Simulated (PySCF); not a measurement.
C4H3NO, SMILES N#CC1=CCO1.

The structure is a stationary point at B3LYP-D3(BJ)/def2-SVP. The structure was generated by enumeration, and PubChem lists no compound with its InChIKey, so it may never have been made.

All values below come from PBE/def2-TZVP (PySCF).

Symmetry labels are those of the subgroup Cs that the program uses (full group Cs).

Q: List the valence orbital energies around the gap with their symmetry. (Estimate from the structure and the level; the computed values follow.)

A: 
| orbital | symmetry | energy (eV) |
|---|---|---|
| HOMO−7 | A" | -12.57 |
| HOMO−6 | A' | -10.20 |
| HOMO−5 | A" | -9.76 |
| HOMO−4 | A' | -9.17 |
| HOMO−3 | A' | -8.91 |
| HOMO−2 | A' | -8.75 |
| HOMO−1 | A" | -8.28 |
| HOMO | A" | -6.28 |
| LUMO | A" | -2.53 |
| LUMO+1 | A' | -1.49 |
| LUMO+2 | A' | 0.55 |
| LUMO+3 | A' | 0.78 |
